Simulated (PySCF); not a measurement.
# Does the structure fit the spectrum?

A compound C4H8N2Si2 gives the data below (simulated from a calculation) and was assigned the structure `CN[SiH2]C#C[SiH2]C#N`.

13C{1H} NMR (computed): δ 141.3 (CH), 140.8 (C), 134.3 (CH), 3.8 (CH2).

1H NMR (400 MHz, computed): δ 7.24 (m, 1H), 7.07 (m, 1H), 5.23 (m, 2H), 4.47 (m, 2H), 2.64 (m, 2H).

PySCF 2.14.0 with density-fitted response routines calculation with GFN2-xTB geometry and NMR shieldings at PBE0/pcSseg-1/GIAO; gas phase, one averaged value for each set of equivalent atoms, relativity neglected, one computed conformer.

Referencing at the same level of theory: TMS for 1H (σref 31.72) and 13C (σref 186.93).

Problem. Compare with the shifts computed for the proposed structure, pairing carbons in order of shift.

Solution. Structure with atom numbers: `[CH3:1][NH:2][SiH2:3][C:4]#[C:5][SiH2:6][C:7]#[N:8]`. Hydrogens are named by the atom that carries them.

```csv
atom,computed for proposal,given list,difference
C4,124.2,141.3,-17.1
C7,121.5,140.8,-19.3
C5,104.3,134.3,-30.0
C1,31.8,3.8,+28.0
```

The rms difference is 24.2 ppm and the largest -30.0 ppm at C5 (alkyne carbon). The carbon types in order of shift don't match either: C, C, C, CH3 for the proposal against CH, C, CH, CH2 in the data. The proposal doesn't fit.

Problem. Which isomer fits?

Solution. SMILES [SiH2]1Cc2cncn2[SiH2]1.

Carbon types of the structure: 1 × C, 2 × CH, 1 × CH2, leaving 4 H on heteroatoms. δC 141.3: aromatic CH between two ring heteroatoms. δC 140.8: substituted aromatic carbon next to a ring nitrogen. δC 134.3: aromatic CH next to a ring nitrogen. δH 7.07: hydrogen on an aromatic CH next to a ring nitrogen; the ring current deshields protons in the ring plane.

Other isomers checked: CC#C[SiH2][Si@@H](N)C#N (rms 32.7 ppm); N#C[C@@H]1C=C1N([SiH3])[SiH3] (rms 33.2 ppm).

The shifts were computed for this structure.

Shifts are as computed. Against solution values, carbons near 30 ppm lie about +3 ppm off and those near 130 ppm about +5 ppm. Of 1309 compounds with measured shifts, 239 miss one by over three times the rms of a fit or turn the order of signals round; such compounds aren't used in these exercises. No couplings were computed; multiplicities are counted from neighbouring protons, with m where these are inequivalent, close in shift, in a saturated or five-membered ring or joined by F or P, and br s for small geminal =CH2 splittings.

Run times: 4 timed runs behind this (PBE0/pcSseg-1 NMR shielding; inputs of 16 atoms) took 32 to 70 s of wall time each, on one thread of Arm Neoverse N1 or Arm Neoverse V1. The hosts were shared with other jobs, which can slow a run.
